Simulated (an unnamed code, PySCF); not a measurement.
Reaction 3 R1 + R2 → P1 + P2 + 2 P3, each structure at its B3LYP-D3(BJ)/def2-TZVP stationary point, reached from a drawn start (curvature not checked).
R1: H2 (SMILES [H][H]), charge 0, multiplicity 1.
P1, HCl (SMILES Cl) (charge 0, multiplicity 1):
```csv
atom,x (Å),y (Å),z (Å)
Cl,0.0000,0.0000,0.6410
H,0.0000,0.0000,-0.6410
```
P2, NH3 (SMILES N) (charge 0, multiplicity 1):
```xyz
4

N      0.00000    -0.00002     0.27907
H      0.00000     0.94280    -0.09306
H      0.81651    -0.47144    -0.09305
H     -0.81651    -0.47144    -0.09305
```
P3, SiH4 (SMILES [SiH4]) (charge 0, multiplicity 1):
```xyz
5

Si     0.00000     0.00000     0.00000
H      0.85468     0.85468     0.85468
H     -0.85468    -0.85468     0.85468
H     -0.85468     0.85468    -0.85468
H      0.85468    -0.85468    -0.85468
```
R2, ClH6NSi2 (SMILES [SiH3]N[SiH2]Cl) (charge 0, multiplicity 1):
```xyz
10

Si     1.4629    -0.0274     0.4396
N     -0.0360    -0.6592    -0.0929
Si    -1.5497     0.1790    -0.2587
Cl     2.5158     0.9499    -1.0628
H      1.2141     0.9776     1.4856
H      2.3271    -1.1322     0.8926
H      0.0113    -1.5740    -0.5230
H     -2.6483    -0.6173     0.3367
H     -1.8941     0.4409    -1.6764
H     -1.4031     1.4627     0.4594
```

| level | reaction energy (kJ/mol) | minus MP2/CBS(cc-pV(T+d)Z, cc-pV(Q+d)Z) + ΔCCSD(T)/cc-pV(T+d)Z |
|---|---|---|
| HF/cc-pV(D+d)Z | 72.9 | -77.1 |
| HF/cc-pV(T+d)Z | 111.8 | -38.2 |
| HF/cc-pV(Q+d)Z | 111.7 | -38.3 |
| PBE/def2-TZVPP | 124.3 | -25.7 |
| PBE-D4/def2-TZVPP | 138.9 | -11.1 |
| revPBE-D4/def2-TZVPP | 149.6 | -0.4 |
| r2SCAN/def2-TZVPP | 149.5 | -0.5 |
| r2SCAN-D3(BJ)/def2-TZVPP | 153.5 | 3.6 |
| B97M-V/def2-TZVPP | 136.0 | -14.0 |
| B3LYP/def2-TZVPP | 120.6 | -29.4 |
| B3LYP-D4/def2-TZVPP | 144.2 | -5.8 |
| CAM-B3LYP/def2-TZVPP | 124.2 | -25.7 |
| CCSD/cc-pV(T+d)Z | 132.7 | -17.3 |
| MP2/CBS(cc-pV(T+d)Z, cc-pV(Q+d)Z) + ΔCCSD(T)/cc-pV(T+d)Z | 150.0 | 0.0 |

 The comparison column counts from a level with limits of its own.

P less R. No zero-point or thermal terms. One arrangement of each flexible species, with no search for the lowest.

Cores are frozen in the correlated methods. CBS(a, b) extrapolates the correlation energy as X⁻³ and adds the Hartree–Fock energy of set b.

The values were computed with the unnamed code (Gaussian orbitals); PySCF for the D3/D4 terms. Each number belongs to the level named beside it.

The unnamed code is a program for electronic structure.
